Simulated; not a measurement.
Minus the highest occupied eigenvalue as an estimate of the ionisation energy, Tb60+ to Tb64+. The LB94 potential has the -1/r tail that LDA and GGA lack but no energy functional. Method: Dirac Kohn-Sham, LB94 model potential, spin-unpolarised, spherical densities, finite nucleus; open shells fill j = l - 1/2 first; Fermi nuclear charge, rms radius 5.06 fm; computed with a radial shooting solver on a logarithmic mesh with Libxc functionals.

\begin{tabular}{lrrrrrr}
species & configuration & HOMO & -e(HOMO) (eV) & <r> (bohr) & IE, NIST (eV) & kind \\ \hline
Tb60+ & [He] 2s2 2p1 & 2p1/2 & 13973.8 & 0.0718 & 14003 & theory \\
Tb61+ & [He] 2s2 & 2s1/2 & 14451.3 & 0.0866 & 14434 & theory \\
Tb62+ & [He] 2s1 & 2s1/2 & 14716.3 & 0.0861 & 14721.0 & theory \\
Tb63+ & [He] & 1s1/2 & 59776 & 0.0214 & 59741.1 & theory \\
Tb64+ & 1s1 & 1s1/2 & 60835 & 0.0213 & 61050 & theory \\
\end{tabular}

Reference values: NIST Atomic Spectra Database (exp. = measured, semi-emp. = semi-empirical, theory = theoretical value adopted there). Spin polarisation and multiplet splitting are left out.

Beside tabulated values, note that spin-unpolarised runs miss the spin-polarisation part of the exchange energy of open shells.

Time and hardware: 5 timed runs behind this needed 0.01 to 0.02 s of wall time each (median 0.02 s), on one thread (processor not recorded).
